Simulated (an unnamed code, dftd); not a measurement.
Species: HSiOCl, charge 0, singlet. HSiOCl (SMILES O[Si]Cl).
B3LYP-D3(BJ)/def2-TZVP minimum from the unnamed code:
```xyz
4

Si     0.0035    -0.4947     0.7444
Cl     0.4099     1.2076    -0.4149
O     -0.7464    -1.4147    -0.4061
H     -1.0457    -2.2854    -0.1194
```
Charge 0, spin multiplicity 1.

Wanted: enthalpy of formation at 298 K (by atomisation, with harmonic B3LYP-D3(BJ) thermal terms and the atoms' measured values of the G2/97 table; no spin-orbit terms), in kJ/mol. UHF or UKS for unpaired electrons; spin-orbit terms are left out. Correlated methods leave the cores frozen. Rows without X2C or -DK are non-relativistic. CBS(X,Y): correlation extrapolated as X^-3, Hartree-Fock from the larger set (Q,5: extrapolated as (X+1)exp(-9√X)). A bracket is a step between two methods taken in the basis named. The functionals are non-relativistic, so their misses hold any scalar relativity. Double hybrids freeze cores in their MP2 part. 'core' is core correlation in cc-pwCVTZ (1s frozen past Ne), 'X2C' scalar relativity in cc-pVTZ-DK, both at CCSD(T). For partners of very few electrons the exact lower level stands in for a higher one.

```csv
level,program,enthalpy of formation at 298 K (kJ/mol),difference against the last row
HF/cc-pV(T+d)Z,unnamed code,117.9,460.3
PBE-D4/def2-TZVPD,unnamed code + dftd4,-360.4,-18.0
PBE0-D3(BJ)/def2-TZVPD,unnamed code + dftd3,-311.8,30.6
CAM-B3LYP-D3(BJ)/def2-TZVPD,unnamed code + dftd3,-321.1,21.3
CAM-B3LYP-D4/def2-TZVPD,unnamed code + dftd4,-321.4,21.0
wB97X-V/def2-TZVPD,unnamed code,-331.4,11.0
B2GP-PLYP-D4/def2-TZVPD,unnamed code + dftd4,-306.7,35.7
MP2/cc-pV(Q+d)Z,unnamed code,-368.7,-26.3
CCSD/cc-pV(D+d)Z,unnamed code,-142.6,199.8
CCSD(T)/cc-pV(T+d)Z,unnamed code,-280.3,62.1
CCSD(T)/cc-pV(5+d)Z,unnamed code,-329.4,13.0
CCSDT(Q)/cc-pV(D+d)Z,unnamed code,-166.6,175.8
CCSDT(Q)/cc-pV(T+d)Z,unnamed code,-280.5,61.9
"CCSD(T)/CBS(cc-pV(Q+d)Z,cc-pV(5+d)Z) + [CCSDT(Q) - CCSD(T)]/cc-pV(T+d)Z + core + X2C",unnamed code,-342.4,0.0
```
